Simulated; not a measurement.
The mendelevium anion Md- inside a hard spherical wall (all orbitals vanish at R), configuration held at [Rn] 5f14 7s2 and not refilled when levels cross. Calculated with a radial shooting solver on a logarithmic mesh with Libxc functionals: scalar-relativistic Kohn-Sham, LDA (Slater exchange, Perdew-Wang correlation), spin-unpolarised, spherical densities, point nucleus. Eigenvalues in eV, with the zero of energy where the potential of the charges vanishes at infinity; a dash marks a level that is unbound or too diffuse for the functional's potential to be trusted. A positive occupied level is held by the wall or, in an anion where self-interaction has pushed it up, behind a barrier. The pressure on the wall is -dE/dV.

[
 {"R (bohr)": "12", "E (hartree)": "-35636.8235", "kinetic (hartree)": "44054.395", "e(6s)": "-52.895", "e(6p)": "-16.825", "e(7s)": "1.063", "e(7p, empty)": "-", "e(5f)": "4.054", "e(6d, empty)": "-", "pressure (GPa)": "0.0479"},
 {"R (bohr)": "10", "E (hartree)": "-35636.8132", "kinetic (hartree)": "44054.438", "e(6s)": "-52.290", "e(6p)": "-16.234", "e(7s)": "1.508", "e(7p, empty)": "-", "e(5f)": "4.653", "e(6d, empty)": "-", "pressure (GPa)": "0.197"},
 {"R (bohr)": "5", "E (hartree)": "-35636.4355", "kinetic (hartree)": "44055.862", "e(6s)": "-46.395", "e(6p)": "-10.675", "e(7s)": "8.973", "e(7p, empty)": "16.959", "e(5f)": "10.550", "e(6d, empty)": "13.189", "pressure (GPa)": "31.8"},
 {"R (bohr)": "3.5", "E (hartree)": "-35634.9096", "kinetic (hartree)": "44062.042", "e(6s)": "-37.216", "e(6p)": "-2.164", "e(7s)": "28.210", "e(7p, empty)": "46.670", "e(5f)": "20.344", "e(6d, empty)": "26.334", "pressure (GPa)": "482"},
 {"R (bohr)": "2.5", "E (hartree)": "-35627.5813", "kinetic (hartree)": "44090.973", "e(6s)": "-14.477", "e(6p)": "22.819", "e(7s)": "92.611", "e(7p, empty)": "131.93", "e(5f)": "46.248", "e(6d, empty)": "63.010", "pressure (GPa)": "6450"},
 {"R (bohr)": "2", "E (hartree)": "-35611.0433", "kinetic (hartree)": "44151.137", "e(6s)": "20.075", "e(6p)": "66.224", "e(7s)": "202.13", "e(7p, empty)": "264.42", "e(5f)": "82.927", "e(6d, empty)": "123.62", "pressure (GPa)": "34000"},
 {"R (bohr)": "1.5", "E (hartree)": "-35544.7696", "kinetic (hartree)": "44378.028", "e(6s)": "133.90", "e(6p)": "213.39", "e(7s)": "528.12", "e(7p, empty)": "637.69", "e(5f)": "178.48", "e(6d, empty)": "311.85", "pressure (GPa)": "277000"}
]

Cost: 7 timed runs behind this needed 0.23 to 0.62 s of wall time each (median 0.26 s), on one thread (processor not recorded).
